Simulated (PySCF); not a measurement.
Proton-shift isomers of O=C1CC=CC1. Gas-phase values, no solvent. One relaxed conformer stands for each flexible species; it need not be the lowest. Strings in code marks are SMILES.

The numbers are results of PBE-D3(BJ)/def2-TZVP // B3LYP-D3(BJ)/def2-TZVP (PySCF), not measurements. All candidates: neutral, multiplicity 1. Excitations are Tamm–Dancoff values on a coarser integration grid. The basis has no diffuse functions, so Rydberg states are missing or too high.

```json
{
 "T1 excitation (TDA)": "2.92 eV",
 "HOMO": "-4.63 eV",
 "S1 excitation (TDA)": "4.57 eV"
}
```

Question: Which member has these values?
A) `OC1=CC=CC1` (H–O–C–C torsion 180°)
B) `O=C1CC=CC1`
C) `O=C1C=CCC1`

Answer: A, `OC1=CC=CC1` (H–O–C–C torsion 180°). The others give `O=C1CC=CC1`: 3.54 eV, -5.63 eV, 4.09 eV; `O=C1C=CCC1`: 2.91 eV, -5.48 eV, 3.32 eV
